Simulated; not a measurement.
Values are calculated unless marked as measured or tabulated.
The mean radii <r> (bohr) of the occupied orbitals of an atom or ion are listed with their occupations. Code: a radial shooting solver on a logarithmic mesh with Libxc functionals. Model: Dirac Kohn-Sham, relativistic LDA (MacDonald-Vosko exchange, VWN5 correlation), spin-unpolarised, spherical densities, finite nucleus; Fermi nuclear charge, rms radius of each element as measured or else 0.836 A^(1/3) + 0.57 fm.

orbital  occ.      <r>
1s1/2       2  0.01207
2s1/2       2  0.04930
2p1/2       2  0.03936
2p3/2       4  0.05035
3s1/2       2   0.1221
3p1/2       2   0.1132
3p3/2       1   0.1298

Name the element and its charge. Open shells, if any, fill j = l - 1/2 first.

Answer. Z = 100, fermium, charge +85: Fm85+ in [Ne] 3s2 3p3. The 1s radius gives Z: for a bare nucleus <r> = (2 gamma + 1)/(2Z) with gamma = sqrt(1 - (Z/c)^2), 0.01184 bohr for Z = 100, and screening makes it slightly larger (0.01207 here). The occupations add up to 15, and the charge is Z minus that.

Timing: the calculation behind this took 0.04 s of wall time on one thread (processor not recorded).
